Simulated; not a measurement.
Values are calculated unless marked as measured or tabulated.
Excited configurations of Ac+: one electron is placed in a higher orbital outside [Rn] 7s1. The ground configuration is [Rn] 7s2. Code: a radial shooting solver on a logarithmic mesh with Libxc functionals. Model: scalar-relativistic Kohn-Sham, PBEsol, spin-polarised, spherical densities, finite nucleus; open shells are filled with parallel spins first (spin-orbit coupling, left out, can overturn this in heavy ions); Fermi nuclear charge, rms radius 5.6697 fm. Excitation = E - E(ground); binding = E(ion) - E, where the ion is the core of charge +2; n* = 2/sqrt(2 binding) in atomic units, and the quantum defect is n - n*.

| outer orbital | excitation (eV) | binding (eV) | n* | quantum defect | eigenvalue (eV) | <r> (bohr) |
|---|---|---|---|---|---|---|
| 5f | 3.109 | 8.634 | 2.511 | 2.489 | -4.082 | 2.270 |
| 6d | 0.546 | 11.197 | 2.205 | 3.795 | -7.907 | 3.182 |
| 7p | 3.214 | 8.530 | 2.526 | 4.474 | -6.557 | 4.900 |
| 7d | 6.984 | 4.760 | 3.381 | 3.619 | -3.626 | 7.585 |
| 7f | 9.231 | 2.512 | 4.654 | 2.346 | -1.904 | 14.24 |

The Delta-SCF ionisation energy is 11.744 eV (NIST Atomic Spectra Database: 11.75 eV, semi-empirical). Self-interaction in the functional shifts the binding energies and quantum defects, so they are the method's values and not measured ones.

Timing: 7 timed runs behind this needed 0.33 to 0.4 s of wall time each (median 0.35 s), on one thread (processor not recorded).
